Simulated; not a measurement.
Two structures, one formula

The two ends of one reaction step of CH5BrOSi, closed shell (PBE0-D4/def2-TZVP).

A:

```json
{"atom": "Si1", "x (Å)": "-0.2680", "y (Å)": "0.7346", "z (Å)": "0.8378"}
{"atom": "Br2", "x (Å)": "0.6731", "y (Å)": "0.6684", "z (Å)": "-2.9480"}
{"atom": "O3", "x (Å)": "-0.3652", "y (Å)": "-0.6757", "z (Å)": "1.7044"}
{"atom": "C4", "x (Å)": "0.0030", "y (Å)": "-0.9888", "z (Å)": "0.3195"}
{"atom": "H5", "x (Å)": "0.3885", "y (Å)": "0.1688", "z (Å)": "-1.6292"}
{"atom": "H6", "x (Å)": "-1.5361", "y (Å)": "1.4327", "z (Å)": "0.5469"}
{"atom": "H7", "x (Å)": "0.8651", "y (Å)": "1.6316", "z (Å)": "1.1402"}
{"atom": "H8", "x (Å)": "1.0020", "y (Å)": "-1.4125", "z (Å)": "0.2322"}
{"atom": "H9", "x (Å)": "-0.7624", "y (Å)": "-1.5592", "z (Å)": "-0.2039"}
```

B:

```
9
angstrom
Si -0.0816 1.2905 0.2378
Br 0.2966 1.8033 -1.8948
O 0.5313 -0.1703 0.6043
C 0.1234 -1.3823 0.0040
H 0.4288 -1.4188 -1.0458
H -1.5546 1.3174 0.4042
H 0.6160 2.2726 1.0878
H 0.6028 -2.2011 0.5411
H -0.9629 -1.5113 0.0615
```

Program: an electronic-structure code. Basis: def2-TZVPP. Cores are frozen in the correlated methods. Filled d shells of the heavier atoms are correlated. The def2 sets are not built for correlating such inner shells, so the correlated values are less sure here. B3LYP uses VWN-RPA correlation.

Question: Which structure is lower at CCSD(T), and by how much? (To be estimated.)

Answer: The calculation gives: B, by 279.9 kJ/mol (electronic energy, against the other). By their contacts, A is a complex of CH₄OSi ([CH2]1[O][SiH2]1) + HBr and B is CH₅BrOSi ([CH3][O][SiH2][Br]).

All methods give the same order:

```tsv
method	E(B) − E(A) (kJ/mol)
SPW92	-266.3
PBE-D4	-258.9
BLYP-D4	-263.6
r2SCAN-D4	-276.1
B97M-V	-274.5
PBE0-D4	-279.2
B3LYP-D4	-280.5
r2SCAN0-D4	-290.0
BHLYP-D4	-304.6
CAM-B3LYP-D4	-287.4
wB97X-V	-285.6
wB97M-V	-283.1
B2PLYP	-281.8
PBE-QIDH	-290.9
RPA on PBE	-270.8
HF	-322.8
MP2	-284.6
CCSD	-286.8
CCSD(T)	-279.9
```

No T1 diagnostic of these runs exceeds 0.011.

Labels in which every atom is bracketed show which atoms are joined, not bond orders.

For scale, one of the runs: CCSD(T)/def2-TZVPP, 222 basis functions, launched by `dft run in.yaml --threads 4 --pin off --events-out ev --progress --plain --max-ram 9574MiB`. Time: 2.2 min of wall clock on 4 CPU threads of an Arm Neoverse V1; the host was shared. Peak host memory: 3.5 GiB.
